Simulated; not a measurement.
Task: Excited configurations of Ac I: one electron is placed in a higher orbital outside [Rn] 7s2. The ground configuration is [Rn] 6d1 7s2. All-electron calculation, Dirac Kohn-Sham, PBE, spin-unpolarised, spherical densities, finite nucleus; open shells are shared between the two j in proportion to 2j + 1; Fermi nuclear charge, rms radius 5.6697 fm. Program: a radial shooting solver on a logarithmic mesh with Libxc functionals. Excitation = E - E(ground); binding = E(ion) - E, where the ion is the core of charge +1; n* = 1/sqrt(2 binding) in atomic units, and the quantum defect is n - n*. Eigenvalue and <r> are those of j = l + 1/2.

outer orbital  excitation (eV)  binding (eV)     n*  quantum defect  eigenvalue (eV)  <r> (bohr)
6f                       4.174         0.941  3.803           2.197           -0.422       16.50
7p                       1.354         3.761  1.902           5.098           -1.776       5.981
7f                       4.446         0.668  4.513           2.487           -0.365       27.55

Estimate the row for 7d.

Result: excitation (eV) 3.616; binding (eV) 1.498; n* 3.014; quantum defect 3.986; eigenvalue (eV) -0.711; <r> (bohr) 11.65. The Delta-SCF ionisation energy is 5.114 eV (NIST Atomic Spectra Database: 5.380 eV, measured). Self-interaction in the functional shifts the binding energies and quantum defects, so they are the method's values and not measured ones. Spin polarisation and multiplet splitting are left out, so open shells lie too high by an amount that depends on their filling. Sharing an open shell by 2j + 1 raises it above the true ground level by a part of the spin-orbit splitting, which enters the differences from NIST.

Beside tabulated values, note that spin-unpolarised runs miss the spin-polarisation part of the exchange energy of open shells.

Time and hardware: 6 timed runs behind this took 0.17 to 0.26 s of wall time each (median 0.18 s), on one thread (processor not recorded).
